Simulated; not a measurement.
The numbers below are computed, except where a source is named.
Initial-state core-level shifts of neutral roentgenium when its valence configuration changes from [Rn] 5f14 6d10 7s1. Level of theory: Dirac Kohn-Sham, PBEsol, spin-unpolarised, spherical densities, finite nucleus; open shells fill j = l - 1/2 first; Fermi nuclear charge, rms radius 6.05 fm (estimated from 0.836 A^(1/3) + 0.57 fm) (a radial shooting solver on a logarithmic mesh with Libxc functionals). Shifts are changes of the shell-averaged eigenvalues in eV (positive: less bound); the change of the density at the nucleus, which sets a Mossbauer isomer shift, is in e/bohr^3, on a base of 3.194e+07.

valence                     2p       4f       5s       6s  density at nucleus
5f14 6d9 7s1 7p1        -2.756   -2.763   -2.757   -2.744                +307
5f14 6d9 7s2            -1.468   -1.459   -1.453   -1.447               +1550
5f14 6d10 7p1           -1.276   -1.293   -1.294   -1.289               -1248
5f14 6d10 7s0.5 7p0.5   -0.655   -0.663   -0.664   -0.662                -615
5f13 6d10 7s2           -9.937  -10.568   -9.867   -5.703               +2504
5f13 6d9 7s1 7p2       -14.183  -14.829  -14.114   -9.896               +1597
5f13 6d8 7s2 7p2       -16.038  -16.656  -15.922  -11.651               +3498
5f13 6d10 7s1 7p1      -11.249  -11.897  -11.196   -7.026               +1208
5f12 6d10 7s1 7p2      -22.978  -24.269  -22.773  -14.222               +2537

Run times: 10 timed runs behind this took 0.27 to 0.3 s of wall time each (median 0.29 s), on one thread (processor not recorded).
